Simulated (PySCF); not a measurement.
C₂H₇FGeS.
SMILES: `C[S][Ge@H]([CH3])[F]`

The closed-shell SCF was solved with PySCF and density fitting under several settings on one GFN2-xTB geometry (grid level 2 and gas phase unless stated).

```csv
settings,basis functions,SCF cycles,E (Eh),HOMO (eV),LUMO (eV),dipole (D)
PBE0/pcSseg-1,151,11,-2654.6793,-7.13,0.07,1.65
PBE0/def2-SVPD,184,11,-2654.4314,-7.13,-0.19,1.70
```

Q: Estimate the row for these settings: X3LYP/pcSseg-1.

A: 
| settings | basis functions | SCF cycles | E (Eh) | HOMO (eV) | LUMO (eV) | dipole (D) |
| --- | --- | --- | --- | --- | --- | --- |
| X3LYP/pcSseg-1 | 151 | 12 | -2655.1299 | -6.90 | -0.06 | 1.66 |

Q: Over all rows, what range does the HOMO–LUMO gap span?

A: From 6.84 eV (X3LYP/pcSseg-1) to 7.20 eV (PBE0/pcSseg-1). The functional of the narrowest has 22 % exact exchange, that of the widest 25 % exact exchange.

Q: Compare two rows with the functional PBE0: PBE0/pcSseg-1 and PBE0/def2-SVPD. Which energy is lower, and by how much?

A: PBE0/pcSseg-1 (151 functions) lies 0.2479 Eh or 156 kcal/mol below PBE0/def2-SVPD (184 functions). The smaller set gives the lower energy; the two sets aren't nested, so the variational bound doesn't order them by size.

Whole jobs, the steps after the SCF included, on one thread, AMD EPYC 9R14 (x86_64), no GPU (shared host):

| settings | work after the SCF | wall time | peak memory |
| --- | --- | --- | --- |
| PBE0/pcSseg-1 | shieldings, charges and field gradients | 11 s | 0.69 GiB |
| PBE0/def2-SVPD | 6 singlets by full TDDFT, 2 Tamm–Dancoff triplets, polarisability | 13 s | 0.77 GiB |
| X3LYP/pcSseg-1 | shieldings | 9.5 s | 0.84 GiB |

Cycle counts include a coarse-grid stage where the run had one.

Shape of the structure used: `[CH3:1][S:2][Ge@H:3]([CH3:4])[F:5]`: C1–S2–Ge3–C4 166°.

One conformer stands for the species.
